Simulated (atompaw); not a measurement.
## Building the PAW (atompaw) potential for Te (Z = 52) (PBEsol, scalar-relativistic).

Te (Z = 52), PAW, made with atompaw 4.2.0.5 (PBEsol, scalar-relativistic). Core [Kr], reference 4d10 5s2 5p2 (charge +2). Waves: 5s (bound): rc 2.00 bohr; 5s channel at -1.1 Ry: rc 2.00 bohr; 5p (bound): rc 2.00 bohr; 5p channel at 3.4 Ry: rc 1.75 bohr; 4d (bound): rc 1.65 bohr; 4d channel at -1.5 Ry: rc 2.00 bohr. Local part: bessel scheme, radius 1.45 bohr. Core correction: smooth core density matched at 2.00 bohr. Augmentation charge: besselshape compensation charge, radius 1.65 bohr; PAW radius 2.00 bohr; waves and projectors: custom polynom2 7 10 vanderbiltortho.

All-electron outer shells of the reference configuration (PBEsol, scalar-relativistic, ld1.x):

| shell | level (eV) | outermost node (bohr) | outermost maximum (bohr) |
| --- | --- | --- | --- |
| 4p | -133.68 | 0.38 | 0.74 |
| 4d | -60.95 | 0.36 | 0.81 |
| 5s | -32.80 | 0.91 | 1.75 |
| 5p | -22.36 | 0.99 | 2.04 |

(1) Estimate the cutoffs (Ry, on a coarse ladder) from which the occupation-weighted sum of valence levels, in a spherical-Bessel basis at the reference potential, stays within 10 and 1 mRy of its value at 400 Ry.

(2) What does a ghost test show?

(3) Is the overlap operator S = 1 + Σ q|β⟩⟨β| positive definite (Bessel basis up to 400 Ry)?

(4) Which valence shell sets the plane-wave cutoff?

## Answers

(1) 140 Ry and 300 Ry.

(2) Ghost state, extra bound levels that the all-electron valence spectrum of the same l lacks: s at -131.0 eV. A true bound ghost makes a file unfit for plane-wave use.

(3) Yes: its lowest eigenvalue is 0.05 (s channel).

(4) 4d: its level needs 140 Ry to come within 1 mRy, against 18 Ry for 5s.

Run time: the atompaw run behind this took 2.8 s (wall time) on one thread (processor not recorded).
